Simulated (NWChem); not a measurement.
```
                     SMILES   formula       geometry optimised at
-  ------------------------  --------  --------------------------
A    [As]12[As]3[As]1[As]23       As4         PBE-D3(BJ)/def2-SVP
B           C([SiH2]O)(=C)F  C2H5FOSi  B3LYP/6-31G* (spherical d)
C  [O]=[Mo](=[S])([SH])[SH]   MoH2S3O               PBE0/def2-SVP
D             [SiH3]/C=C\Cl  C2H5ClSi               PBE0/def2-SVP
```

Q: Rank by dipole moment, lowest first, as NWChem gives it at Hartree-Fock/def2-SVP; def2 core potentials past Kr. Flexible species stand in one conformer each, which need not be the lowest.

A: A (0.00 D), B (0.59 D), D (1.58 D), C (2.19 D)
